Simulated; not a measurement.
Results of a calculation; reference values are marked as such.
Species: Bk. Configuration: [Rn] 5f7 7s2 7p2 (not the ground configuration). Code: a radial shooting solver on a logarithmic mesh with Libxc functionals. Model: scalar-relativistic Kohn-Sham, PBE, spin-unpolarised, spherical densities, point nucleus.

Unscreened Slater integrals over Kohn-Sham orbitals (cm^-1).

integral    value
F0(7p,7p)   42227
F2(7p,7p)   22992
F0(7p,7s)   48179
G1(7p,7s)   25949
F0(7p,5f)   54751
F2(7p,5f)  8196.2
G2(7p,5f)  1963.7
G4(7p,5f)  1765.8
F0(7p,6p)   53514
F2(7p,6p)   11944
G0(7p,6p)  1923.2
G2(7p,6p)  2665.9
F0(7s,7s)   59382
F0(7s,5f)   75214
G3(7s,5f)  4115.9
F0(7s,6p)   72541
G1(7s,6p)  7307.4
F0(5f,5f)  177260
F2(5f,5f)   88418
F4(5f,5f)   57832
F6(5f,5f)   42493
F0(5f,6p)  139880
F2(5f,6p)   61737
G2(5f,6p)   39485
G4(5f,6p)   29430
F0(6p,6p)  123440
F2(6p,6p)   67639

Derived for the open shells (J is the average intra-shell exchange parameter used in DFT+U). 5f: F4/F2 = 0.654, F6/F2 = 0.481, J = (286 F2 + 195 F4 + 250 F6)/6435 = 7333 cm^-1. 7p: J = F2/5 = 4598 cm^-1.

Timing: the calculation behind this took 0.21 s on one thread (processor not recorded).
